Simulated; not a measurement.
Cu(IMe)(CN) (C₆H₈CuN₃). Total charge 0; triplet. Geometry PBE-D4/def2-SVP, that of the neutral singlet; atoms count from 1.

```xyz
18

Cu    1.1631    0.1595   -1.7401
C     0.1122    0.0183   -0.1692
N    -0.9970   -0.7589    0.0339
C    -1.5591   -1.6339   -0.9834
C    -1.4982   -0.6019    1.3167
C    -0.6818    0.3034    1.9460
N     0.2886    0.6656    1.0248
C     1.3655    1.6120    1.2715
H    -1.5376   -2.6896   -0.6476
H    -2.6032   -1.3444   -1.2152
H    -0.9416   -1.5300   -1.8955
H    -2.3821   -1.1373    1.6765
H    -0.7159    0.7108    2.9611
H     1.9720    1.6801    0.3487
H     0.9588    2.6137    1.5147
H     2.0080    1.2654    2.1050
C     2.1970    0.2928   -3.2851
N     2.8514    0.3745   -4.2627
```

At PBE0-D4/def2-TZVP a singlet of charge 0 lies 4.17 eV below the triplet at the same geometry.

**Question.** Estimate the Mulliken populations from the PBE0/def2-TZVP orbitals of the program.

**Answer.** 
```
atom  charge (e)  spin (α − β)  d electrons
 Cu1        0.04          1.27         9.30
  C2        0.00          0.45            –
  N3        0.03          0.10            –
  C4       -0.33          0.01            –
  C5       -0.14          0.01            –
  C6       -0.14          0.01            –
  N7        0.03          0.10            –
  C8       -0.33          0.01            –
  H9        0.15          0.00            –
 H10        0.15          0.00            –
 H11        0.13          0.00            –
 H12        0.15          0.00            –
 H13        0.15          0.00            –
 H14        0.13          0.00            –
 H15        0.15          0.00            –
 H16        0.15          0.00            –
 C17       -0.23         -0.05            –
 N18       -0.09          0.07            –
```
Mulliken values depend strongly on the basis.

**Question.** Where does the spin sit?

**Answer.** Summed by element: Cu 1.27, C 0.45, N 0.27, H 0.01, of 2 unpaired in all. Largest on single atoms: Cu1 1.27, C2 0.45, N7 0.10.

**Question.** And the Mayer bond orders between heavy atoms (over 0.3)?

**Answer.** Cu1–C2 1.01 (1.90 Å); Cu1–C17 0.76 (1.86 Å); C2–N3 1.08 (1.37 Å); C2–N7 1.08 (1.37 Å); N3–C4 0.93 (1.45 Å); N3–C5 1.10 (1.39 Å); C5–C6 1.71 (1.37 Å); C6–N7 1.10 (1.39 Å); N7–C8 0.93 (1.45 Å); C17–N18 2.91 (1.18 Å).
